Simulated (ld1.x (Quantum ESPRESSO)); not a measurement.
**Sn: TM pseudisation with PBEsol, scalar-relativistic reference atom.**

Sn, norm-conserving Troullier–Martins (Kleinman–Bylander form), made with ld1.x (Quantum ESPRESSO) 7.5 (PBEsol, scalar-relativistic). Core [Ar] 3d10, reference 4s2 4p6 4d10 5s2 5p2. Waves: 4p (bound): rc 0.85 bohr; 4d (bound): rc 0.30 bohr; 4s (bound): rc 1.05 bohr. Local part: the s channel. Core correction: Bessel-smoothed model core inside 0.30 bohr.

Occupied shells without a wave of their own: 5p, 5s. They enter only through the test configuration that unscreens the potential, and ld1.x also counts them in the model core charge.

All-electron outer shells of the reference configuration (PBEsol, scalar-relativistic, ld1.x):

```
shell  level (eV)  outermost node (bohr)  outermost maximum (bohr)
   3p     -698.48                   0.14                      0.30
   3d     -473.39                      –                      0.25
   4s     -133.74                   0.40                      0.74
   4p      -89.56                   0.41                      0.79
   4d      -25.79                   0.39                      0.88
   5s      -10.59                   0.98                      2.01
   5p       -3.71                   1.09                      2.55
```

Task: Is a potential produced?

Result: No. ld1.x (Quantum ESPRESSO) 7.5 stopped with "run_pseudo: Errors in PS-KS equation": the pseudo-atom solver did not find the valence states with the expected number of nodes, which is the usual sign of a ghost state. The 4d radius of 0.30 bohr lies inside the outermost node of the all-electron wave at 0.39 bohr. Before that it printed "Warning: n=3, l=2 expected 0 nodes, found 1".

Run time: the run behind this lasted 0.88 s of wall time on one thread (processor not recorded).
